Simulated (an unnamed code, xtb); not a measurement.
# Isomers of C4H6BN in order of energy

3 gas-phase structures of C4H6BN, from a drawn sample of its isomers (lower ones may exist). Each was relaxed with GFN2-xTB:

A. `Bn1cccc1`, a singlet
B. `Bc1cc[nH]c1`, a singlet
C. `Bc1ccc[nH]1`, a singlet

Which do you expect lowest at r2SCAN-D4/def2-SVP, and how would the others follow?

Calculated order at r2SCAN-D4/def2-SVP: A (0.0), C (10.3), B (15.0) kcal/mol.

Energies above the lowest of each column, in kcal/mol; the last columns are at B3LYP/def2-SVP geometries:

```tsv
structure	GFN2-xTB	HF/STO-3G	r2SCAN-D4/def2-SVP	B3LYP/def2-SVP	CCSD(T)/def2-SVP + ΔMP2/def2-TZVPP
A	0.0	0.0	0.0	0.0	0.0
C	19.0	23.0	10.3	11.9	14.2
B	23.0	25.9	15.0	16.1	17.5
```

Every level run on A puts it lowest or level with the lowest. Flexible structures stand in one conformer each, not always the lowest. ΔMP2 is the change of the MP2 energy from the smaller to the larger basis.

Programs: unnamed code, xtb 6.7.1.

Hardware: 21 runs behind this (inputs of 12 atoms), on 2 threads of Intel Xeon 6975P-C (Granite Rapids). The unnamed code was a development build.
